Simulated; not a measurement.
C15H15Br3MoN3⁻, that is mer-MoBr3(py)3 with one electron more. The state is a triplet with charge -1. Geometry r2SCAN-D4/def2-SVP; atoms count from 1.

```xyz
37

Mo    0.382    0.297    0.983
Br    2.514   -1.130    0.496
Br   -1.807    1.679    1.325
Br    1.293    1.006    3.331
N    -0.354   -0.276   -0.914
C    -1.651   -0.687   -1.093
C    -2.162   -1.067   -2.324
C    -1.344   -1.048   -3.466
C    -0.014   -0.630   -3.289
C     0.439   -0.258   -2.034
H    -2.274   -0.678   -0.196
H    -3.209   -1.382   -2.382
H    -1.725   -1.345   -4.447
H     0.682   -0.588   -4.132
H     1.473    0.053   -1.871
N    -0.576   -1.430    1.842
C    -0.499   -2.653    1.257
C    -1.140   -3.775    1.770
C    -1.916   -3.657    2.930
C    -2.003   -2.393    3.530
C    -1.328   -1.316    2.970
H     0.123   -2.706    0.359
H    -1.029   -4.733    1.254
H    -2.435   -4.522    3.354
H    -2.588   -2.236    4.441
H    -1.354   -0.319    3.416
N     1.319    2.007    0.069
C     0.662    2.781   -0.834
C     1.256    3.868   -1.466
C     2.591    4.185   -1.185
C     3.272    3.382   -0.261
C     2.614    2.317    0.343
H    -0.380    2.506   -1.019
H     0.668    4.455   -2.176
H     3.085    5.032   -1.670
H     4.313    3.581    0.007
H     3.102    1.677    1.082
```

In the def2 sets Mo takes a core potential; there is no spin–orbit coupling. Single mean-field runs in def2-TZVP are fitted with def2-universal-jkfit. The relaxed charge -1 triplet is spin-contaminated (final ⟨S²⟩ up to 2.33, 2.00 for a pure state). The name describes the quartet; other states may take another shape.

Q: Estimate the Mulliken populations of the heavy atoms from the PBE0/def2-TZVP orbitals of the program.

A: 
```json
{"atom": "Mo1", "charge (e)": "0.21", "spin (α − β)": "2.54", "d electrons": "4.47"}
{"atom": "Br2", "charge (e)": "-0.51", "spin (α − β)": "0.00", "d electrons": "–"}
{"atom": "Br3", "charge (e)": "-0.51", "spin (α − β)": "0.00", "d electrons": "–"}
{"atom": "Br4", "charge (e)": "-0.54", "spin (α − β)": "0.01", "d electrons": "–"}
{"atom": "N5", "charge (e)": "-0.19", "spin (α − β)": "-0.13", "d electrons": "–"}
{"atom": "C6", "charge (e)": "-0.04", "spin (α − β)": "-0.09", "d electrons": "–"}
{"atom": "C7", "charge (e)": "-0.10", "spin (α − β)": "0.04", "d electrons": "–"}
{"atom": "C8", "charge (e)": "-0.18", "spin (α − β)": "-0.19", "d electrons": "–"}
{"atom": "C9", "charge (e)": "-0.10", "spin (α − β)": "0.04", "d electrons": "–"}
{"atom": "C10", "charge (e)": "-0.04", "spin (α − β)": "-0.09", "d electrons": "–"}
{"atom": "N16", "charge (e)": "-0.13", "spin (α − β)": "-0.09", "d electrons": "–"}
{"atom": "C17", "charge (e)": "-0.01", "spin (α − β)": "0.01", "d electrons": "–"}
{"atom": "C18", "charge (e)": "-0.10", "spin (α − β)": "-0.01", "d electrons": "–"}
{"atom": "C19", "charge (e)": "-0.14", "spin (α − β)": "-0.01", "d electrons": "–"}
{"atom": "C20", "charge (e)": "-0.10", "spin (α − β)": "-0.02", "d electrons": "–"}
{"atom": "C21", "charge (e)": "0.01", "spin (α − β)": "0.02", "d electrons": "–"}
{"atom": "N27", "charge (e)": "-0.13", "spin (α − β)": "-0.09", "d electrons": "–"}
{"atom": "C28", "charge (e)": "-0.01", "spin (α − β)": "0.01", "d electrons": "–"}
{"atom": "C29", "charge (e)": "-0.10", "spin (α − β)": "-0.01", "d electrons": "–"}
{"atom": "C30", "charge (e)": "-0.14", "spin (α − β)": "-0.01", "d electrons": "–"}
{"atom": "C31", "charge (e)": "-0.10", "spin (α − β)": "-0.02", "d electrons": "–"}
{"atom": "C32", "charge (e)": "0.01", "spin (α − β)": "0.02", "d electrons": "–"}
```
Mulliken values depend strongly on the basis.

Q: Where does the spin sit?

A: Summed by element: Mo 2.54, Br 0.02, N -0.31, C -0.27, H 0.03, of 2 unpaired in all. Largest on single atoms: Mo1 2.54, C8 -0.19, N5 -0.13.

Q: And the Mayer bond orders between heavy atoms (over 0.3)?

A: Mo1–Br2 0.94 (2.61 Å); Mo1–Br3 0.94 (2.61 Å); Mo1–Br4 0.82 (2.62 Å); Mo1–N5 0.60 (2.11 Å); Mo1–N16 0.50 (2.15 Å); Mo1–N27 0.50 (2.15 Å); N5–C6 1.23 (1.37 Å); N5–C10 1.23 (1.37 Å); C6–C7 1.51 (1.39 Å); C7–C8 1.36 (1.40 Å); C8–C9 1.36 (1.40 Å); C9–C10 1.51 (1.39 Å); N16–C17 1.31 (1.36 Å); N16–C21 1.31 (1.36 Å); C17–C18 1.45 (1.39 Å); C18–C19 1.41 (1.40 Å); C19–C20 1.41 (1.40 Å); C20–C21 1.46 (1.39 Å); N27–C28 1.31 (1.36 Å); N27–C32 1.31 (1.36 Å); C28–C29 1.45 (1.39 Å); C29–C30 1.41 (1.40 Å); C30–C31 1.41 (1.40 Å); C31–C32 1.46 (1.39 Å).
